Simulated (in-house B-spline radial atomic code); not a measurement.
## Removing one electron from the moscovium ion Mc⁺

Closed shell [Rn] 5f14 6d10 7s2 (7p1/2)2. Computed with a B-spline radial code for spherical atoms: Koopmans values of Dirac-Hartree-Fock plus a diagonal self-energy, in second order or with its direct term screened (direct RPA, with the hole-particle interaction, or full time-dependent Hartree-Fock), linearised in energy; no-pair Dirac-Coulomb Hamiltonian, finite nucleus. Shifts add to the Koopmans value (the ΔSCF shift is orbital relaxation alone); the final value takes TDHF screening with Breit and QED.

The shells are closed in jj coupling only; the real ground state mixes other jj configurations.

The configuration is carried over from the isoelectronic series.

Command:
```bash
python run_mb.py task.json out
```
Settings (nuclear radius in fm, box in bohr, cutoff in hartree; a minus after a letter marks j = l - 1/2):
```
basis_form          2
Z                   115
core_configuration  [Rn] 5f14 6d10 7s2 7p-2
rms_radius          6.10357
mass_number         290
speed_of_light      137.036
box_radius          21.062
lmax                7
intervals           64
virtual_cutoff      52900.0
```

Time taken, with all properties: 5.1 min on 1 thread of Arm Neoverse N1, on a shared host.

Energies in eV:

| subshell | Koopmans | ΔSCF shift | second order | direct RPA | hole-particle | TDHF | Breit + QED | final |
| --- | --- | --- | --- | --- | --- | --- | --- | --- |
| 7p1/2 | 18.258 | -0.442 | ? | ? | ? | ? | ? | ? |

Question: What does the self-energy do to 7p1/2?

Answer: It shifts the removal energy by 0.052 eV in second order, 0.442 with direct RPA, 0.351 with the hole-particle term and 0.362 with TDHF screening (quasi-particle weight 0.958); Breit and QED add -0.084 eV. The final value is 18.536 eV.
